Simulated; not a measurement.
Fr75+, configuration [Ne] 3s2 (the NIST ground configuration). All-electron calculation, scalar-relativistic Kohn-Sham, LDA (Slater exchange, VWN5 correlation), spin-polarised, spherical densities, finite nucleus; Fermi nuclear charge, rms radius 5.6951 fm. Program: a radial shooting solver on a logarithmic mesh with Libxc functionals.

Radial electron density D(r) = 4 pi r^2 rho(r):

r (bohr)   D(r) (e/bohr)
0.0007966          12.02
0.0009887          16.25
0.001217           21.55
0.001511           28.59
0.001875           37.45
0.002327           48.28
0.002865           60.53
0.003556           74.77
0.004413           89.69
0.005434           103.3
0.006744           114.6
0.00837            120.8
0.01031            120.5
0.01279            113.8
0.01587            104.0
0.0197             97.45
0.02426            100.6
0.0301             115.4
0.03736            134.4
0.046              141.8
0.05709            125.5
0.07085            88.34
0.08724            51.93
0.1083             30.29
0.1344             22.45
0.1668             15.70
0.2053             7.522
0.2548             1.970
0.3163            0.2533
0.3894           0.01568
0.4833         0.0003155

D(r) has 2 maxima, at r = 0.00921, 0.0449 bohr, and minima at 0.0207 bohr, inside which lie 1.97 electrons.

Time and hardware: the calculation behind this took 0.11 s of wall time on one thread (processor not recorded).
